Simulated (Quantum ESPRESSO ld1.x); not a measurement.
Cf LX, configuration [Kr] 4d3. Calculated with ld1.x of Quantum ESPRESSO 7.5: scalar-relativistic Kohn-Sham, revPBE, spin-unpolarised, spherical densities, point nucleus.

Unscreened Slater integrals over Kohn-Sham orbitals (hartree).

| integral | value |
|---|---|
| F0(4d,4d) | 3.2040 |
| F2(4d,4d) | 1.6249 |
| F4(4d,4d) | 1.1092 |
| F0(4d,4p) | 3.1848 |
| F2(4d,4p) | 1.6203 |
| G1(4d,4p) | 2.0031 |
| G3(4d,4p) | 1.2881 |
| F0(4d,4s) | 3.2737 |
| G2(4d,4s) | 1.6249 |
| F0(4d,3d) | 4.0845 |
| F2(4d,3d) | 1.2504 |
| F4(4d,3d) | 0.63655 |
| G0(4d,3d) | 0.39178 |
| G2(4d,3d) | 0.50955 |
| G4(4d,3d) | 0.40459 |
| F0(4p,4p) | 3.1769 |
| F2(4p,4p) | 1.6433 |
| F0(4p,4s) | 3.2619 |
| G1(4p,4s) | 2.1664 |
| F0(4p,3d) | 4.0142 |
| F2(4p,3d) | 1.1810 |
| G1(4p,3d) | 0.37995 |
| G3(4p,3d) | 0.38776 |
| F0(4s,4s) | 3.3592 |
| F0(4s,3d) | 4.1819 |
| G2(4s,3d) | 0.42067 |
| F0(3d,3d) | 7.2211 |
| F2(3d,3d) | 3.7040 |
| F4(3d,3d) | 2.3891 |

Derived for the open shells (J is the average intra-shell exchange parameter used in DFT+U). 4d: Racah B = F2/49 - 5 F4/441 = 0.02059 hartree, C = 35 F4/441 = 0.08803 hartree, C/B = 4.28, F4/F2 = 0.683, J = (F2 + F4)/14 = 0.1953 hartree.

Time and hardware: the calculation behind this took 0.76 s of wall time on one thread of Intel Xeon at 2.6 GHz. The host was shared with other jobs, which can slow a run.
